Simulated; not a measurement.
Species: Th. Configuration: [Rn] 6d2 7s2 (the NIST ground configuration).

All-electron calculation, scalar-relativistic Kohn-Sham, r2SCAN, spin-polarised, spherical densities, finite nucleus; open shells are filled with parallel spins first (spin-orbit coupling, left out, can overturn this in heavy ions); meta-GGA in the generalised Kohn-Sham scheme; Fermi nuclear charge, rms radius 5.7848 fm. Program: a radial shooting solver on a logarithmic mesh with Libxc functionals.

Energy parts (hartree):
total: -26436.6301
kinetic: 30783.5607
electron-nucleus: -66638.7788
Hartree: 9872.3846
exchange-correlation: -453.7966

Orbitals (lengths in bohr, moments of r in powers of bohr; <r^-3> diverges for s and p1/2):
| orbital | occ. | eigenvalue (hartree) | <r^-3> | <1/r> | <r> |
|---|---|---|---|---|---|
| 1s down | 1 | -4043.771 | - | 117.9 | 0.01410 |
| 1s up | 1 | -4043.771 | - | 117.9 | 0.01410 |
| 2s up | 1 | -751.1956 | - | 27.80 | 0.05922 |
| 2s down | 1 | -751.1940 | - | 27.80 | 0.05922 |
| 2p up | 3 | -628.9278 | 43300 | 23.49 | 0.05487 |
| 2p down | 3 | -628.9266 | 43300 | 23.49 | 0.05487 |
| 3s up | 1 | -188.8090 | - | 10.28 | 0.1526 |
| 3s down | 1 | -188.8087 | - | 10.28 | 0.1526 |
| 3p up | 3 | -154.5389 | 10440 | 9.053 | 0.1564 |
| 3p down | 3 | -154.5385 | 10440 | 9.053 | 0.1564 |
| 3d up | 5 | -123.6395 | 1179 | 8.411 | 0.1423 |
| 3d down | 5 | -123.6385 | 1179 | 8.411 | 0.1423 |
| 4s up | 1 | -47.78521 | - | 4.468 | 0.3317 |
| 4s down | 1 | -47.78428 | - | 4.468 | 0.3317 |
| 4p up | 3 | -36.53695 | 2707 | 3.958 | 0.3561 |
| 4p down | 3 | -36.53622 | 2707 | 3.957 | 0.3561 |
| 4d up | 5 | -24.78415 | 277.7 | 3.571 | 0.3705 |
| 4d down | 5 | -24.78315 | 277.7 | 3.571 | 0.3705 |
| 4f up | 7 | -12.22241 | 61.05 | 3.219 | 0.3704 |
| 4f down | 7 | -12.22119 | 61.05 | 3.219 | 0.3704 |
| 5s up | 1 | -10.56414 | - | 1.985 | 0.6992 |
| 5s down | 1 | -10.55984 | - | 1.985 | 0.6993 |
| 5p up | 3 | -7.14198 | 613.4 | 1.721 | 0.7853 |
| 5p down | 3 | -7.13810 | 613.1 | 1.721 | 0.7856 |
| 5d up | 5 | -3.40368 | 50.91 | 1.421 | 0.9288 |
| 5d down | 5 | -3.40080 | 50.87 | 1.420 | 0.9290 |
| 6s up | 1 | -1.72521 | - | 0.8475 | 1.551 |
| 6s down | 1 | -1.71599 | - | 0.8549 | 1.539 |
| 6p up | 3 | -0.89621 | 99.66 | 0.6802 | 1.897 |
| 6p down | 3 | -0.86639 | 104.6 | 0.6927 | 1.868 |
| 7s up | 1 | -0.17898 | - | 0.3179 | 3.978 |
| 7s down | 1 | -0.14683 | - | 0.2904 | 4.295 |
| 6d up | 2 | -0.13112 | 4.056 | 0.4179 | 3.084 |
| 6d down | 0 | -0.08128 | 3.875 | 0.4031 | 3.269 |

The highest occupied level is 6d up at -3.568 eV. Spin moment in Bohr magnetons: 2. The electron density at the nucleus is 5.726e+06 e/bohr^3 (large components only). For comparison, the ionisation energy in NIST's Atomic Spectra Database is 6.307 eV (measured). In exact Kohn-Sham theory the highest level is minus the ionisation energy, but local and semilocal functionals leave it too shallow, through self-interaction and a potential that decays too fast; potentials with the right tail come closer.

The run behind this took 0.28 s on one thread (processor not recorded).
